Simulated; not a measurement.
Reaction (substitution at a C–Zn bond): `C[CH2][Zn][CH3]` + `[SH][Al]([Cl])[Cl]` → `C[S][Al]([Cl])[Cl]` + `C[CH2][ZnH]`

Calculated with an electronic-structure code (gas phase, PBE0-D4/def2-TZVP geometries, no zero-point term in ΔE). CCSD(T)/CBS is the MP2 limit (def2-TZVPP, def2-QZVPP) plus CCSD(T) − MP2 in def2-TZVPP, frozen cores. Functionals use def2-TZVPP. HSE06 is defined as in plane-wave codes. Scalar relativity is left out up to krypton. One conformer a species, not always the lowest.

`C[CH2][Zn][CH3]`:

```xyz
12

C    -0.617   -1.556   -1.286
C     0.168   -0.245   -1.291
Zn    0.292    0.665    0.436
C     0.413    1.569    2.153
H    -1.653   -1.412   -0.967
H    -0.652   -2.017   -2.280
H    -0.177   -2.294   -0.609
H     1.188   -0.422   -1.652
H    -0.277    0.454   -2.008
H     0.693    0.871    2.947
H    -0.543    2.022    2.429
H     1.163    2.364    2.128
```

`[SH][Al]([Cl])[Cl]`:

Cartesian coordinates in Å:
```
S -1.578 0.082 0.681
Al 0.453 -0.267 0.040
Cl 1.553 -1.767 0.960
Cl 1.311 0.872 -1.474
H -1.739 1.080 -0.207
```

`C[S][Al]([Cl])[Cl]`:

Cartesian coordinates in Å:
```
C -0.191 0.134 1.437
S 0.055 1.304 0.058
Al 0.232 0.016 -1.652
Cl 0.562 0.860 -3.523
Cl 0.068 -2.056 -1.483
H -1.057 0.469 2.005
H -0.361 -0.881 1.085
H 0.692 0.154 2.073
```

`C[CH2][ZnH]`:

Cartesian coordinates in Å:
```
C 0.421 -0.875 0.596
C -0.342 -0.151 -0.513
Zn -0.321 1.801 -0.415
H 1.481 -0.605 0.608
H 0.371 -1.963 0.484
H 0.024 -0.639 1.587
H -1.389 -0.474 -0.519
H 0.058 -0.440 -1.492
H -0.304 3.346 -0.336
```

Q: Is it downhill or uphill in electronic energy at CCSD(T)/CBS, and by how much? (Estimate.)

A: The calculation gave: Uphill: ΔE = +49.6 kJ/mol.

Q: What do these levels give: revPBE-D4, BLYP-D4, PBE0-D4, HSE06-D4, BHLYP-D4, CAM-B3LYP-D4, PBE0, r2SCANh, HSE06, LC-ωPBE, HF/def2-QZVPP, MP2/CBS(def2)? (An estimate is asked.)

A: Computed: revPBE-D4 38.1, BLYP-D4 40.7, PBE0-D4 43.1, HSE06-D4 43.2, BHLYP-D4 40.7, CAM-B3LYP-D4 44.3, PBE0 46.0, r2SCANh 47.1, HSE06 46.0, LC-ωPBE 48.7, HF/def2-QZVPP 38.9, MP2/CBS(def2) 53.6 kJ/mol.

Largest T1 diagnostic among the species: 0.013.

Leaving LDA and LC-ωPBE aside and taking each functional with its dispersion term where it has one, the values, not all of them listed here, spread over 10.7 kJ/mol, from revPBE-D4 to B2PLYP. The D4 term adds −5.6 kJ/mol with B3LYP and −3.0 kJ/mol with PBE0; it sums over pairs of atoms, weighted by their polarisabilities, and B3LYP, whose exchange is more repulsive, gets the larger term. In def2-TZVPP, CCSD(T) changes the Hartree–Fock value by +10.7 kJ/mol (the triples alone add −0.0 kJ/mol) and MP2 changes it by +14.7 kJ/mol.

B3LYP here is the variant with VWN-RPA as its local correlation; programs differ in this.

Wall-clock times of runs on species here (5 to 12 atoms): revPBE-D4/def2-TZVPP single point (4 runs), 1.1 to 8.6 s each on 2 to 4 threads; LC-wPBE/def2-TZVPP single point (4 runs), 1.4 to 12 s each on 2 to 4 threads; BHLYP-D4/def2-TZVPP single point (4 runs), 1.6 to 12 s each on 2 to 4 threads; B3LYP-D4/def2-TZVPP single point (4 runs), 2.6 to 25 s each on 2 to 4 threads; MP2/def2-QZVPP single point (2 runs), 4.8 to 41 s each on 4 threads; CCSD(T)/def2-TZVPP single point (2 runs), 20 s to 3.5 min each on 4 threads. They ran on various AMD EPYC and Arm Neoverse processors. The hosts were shared, so the times are rough. The program was a development build.
